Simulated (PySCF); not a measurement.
Level of theory: ωB97X-D3(BJ)/def2-TZVP // B3LYP-D3(BJ)/def2-SVP in PySCF 2.14.0. All species are isolated molecules in the gas phase. One relaxed conformer stands for a flexible species; it need not be the lowest. Excitations are Tamm–Dancoff values on a coarser integration grid. The basis has no diffuse functions, so Rydberg states are missing or too high.

Reference species: [In(CH3)3(H2O)] (neutral, multiplicity 1).

```yaml
S1 oscillator strength: 0.001
HOMO: -8.97 eV
T1 excitation (TDA): 5.68 eV
```

Changed species: [In(CH3)3(NH3)] (adduct with NH3; the reference has adduct with H2O).

Q: Predict the effect on the S1 oscillator strength, HOMO and T1 excitation (TDA).

A: the S1 oscillator strength hardly moves; the HOMO rises by 0.20 eV, to -8.77 eV; the T1 excitation (TDA) rises by 0.13 eV, to 5.81 eV.
